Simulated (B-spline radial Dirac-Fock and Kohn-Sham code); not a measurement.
## X-ray scattering factor of K⁴⁺

System: K⁴⁺ in the configuration [Ne] 3s2 3p3.

Input file task.json (cfg lists n, l and occupation; rrms is the nuclear radius in fm):

```json
{"items": [{
  "Z": 19,
  "q": 4,
  "cfg": [[1, 0, 2], [2, 0, 2], [2, 1, 6], [3, 0, 2], [3, 1, 3]],
  "A": 39,
  "rrms": 3.4349,
  "do": ["scatter"],
  "s": [0.0, 0.09, 0.11, 0.14, 0.17, 0.21, 0.26, 0.32, 0.4, 0.49, 0.6, 0.74, 0.91, 1.13, 1.39, 1.71, 2.1, 2.59, 3.18, 3.92, 4.83, 5.94, 7.32],
  "pz": [0, 0.1, 0.2, 0.3, 0.4, 0.5, 0.6, 0.8, 1.0, 1.2, 1.4, 1.6, 1.8, 2.0, 2.5, 3.0, 4.0, 5.0, 7.0, 10.0, 15.0, 20.0, 30.0, 40.0, 60.0, 100.0],
  "hv_scatter": [5000, 8047.8, 20000, 30000, 100000, 200000, 500000, 1000000]
}]}
```

Command: `python xray_run.py task.json out`

These are calculated numbers from a B-spline atomic structure program; the model is Dirac-Fock orbitals of the configuration average with a finite nucleus. f₀ is the Fourier transform of the spherical electron density, S the Waller-Hartree incoherent function, and s = sin θ/λ. The electron scattering factor follows from the Mott-Bethe formula f_e = 0.023934 Å⁻¹·(Z − f₀)/s².

```tsv
s (Å⁻¹)	f₀	S	f_e (Å)
0	15.000	0.000	–
0.09	14.438	0.705	13.479
0.11	14.178	1.019	9.537
0.14	13.719	1.554	6.449
0.17	13.196	2.135	4.807
0.21	12.441	2.924	3.560
0.26	11.472	3.859	2.665
0.32	10.375	4.833	2.016
0.4	9.142	5.866	1.475
0.49	8.098	6.764	1.087
0.6	7.184	7.657	0.786
0.74	6.289	8.652	0.556
0.91	5.315	9.728	0.396
1.13	4.153	10.886	0.278
1.39	3.057	11.895	0.197
1.71	2.188	12.698	0.138
2.1	1.638	13.279	0.094
2.59	1.325	13.734	0.063
3.18	1.121	14.118	0.042
3.92	0.918	14.456	0.028
4.83	0.696	14.712	0.019
5.94	0.483	14.870	0.013
7.32	0.303	14.951	0.008
```

f₀ starts at the number of electrons, 15, and has fallen to half at s ≈ 0.56 Å⁻¹. The sum of ⟨r²⟩ over the electrons is 9.817 bohr². For an ion f_e diverges as s goes to zero, because of the net charge.
